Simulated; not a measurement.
Values are calculated unless marked as measured or tabulated.
Q: Coulomb parameter of the 5f shell of the californium ion Cf2+ in the model configuration [Rn] 5f8 7p2, as a second difference U = [E(n + 0.5) + E(n - 0.5) - 2 E(n)] / (0.5)^2 with all orbitals relaxed. "Bare": the charge of the atom changes with n. "Screened": the 7p shell takes up the change at fixed total charge, which measures U(5f,5f) + U(7p,7p) - 2 U(5f,7p). Level of theory: scalar-relativistic Kohn-Sham, BLYP, spin-unpolarised, spherical densities, finite nucleus; Fermi nuclear charge, rms radius 5.84 fm (estimated from 0.836 A^(1/3) + 0.57 fm) (a radial shooting solver on a logarithmic mesh with Libxc functionals). Estimate both.

A: U(bare) = 14.926 eV, U(screened by 7p) = 6.412 eV, against the Slater integral F0(5f,5f) = 22.737 eV with frozen orbitals.

Cost: 5 timed runs behind this needed 0.18 s of wall time each, on one thread (processor not recorded).
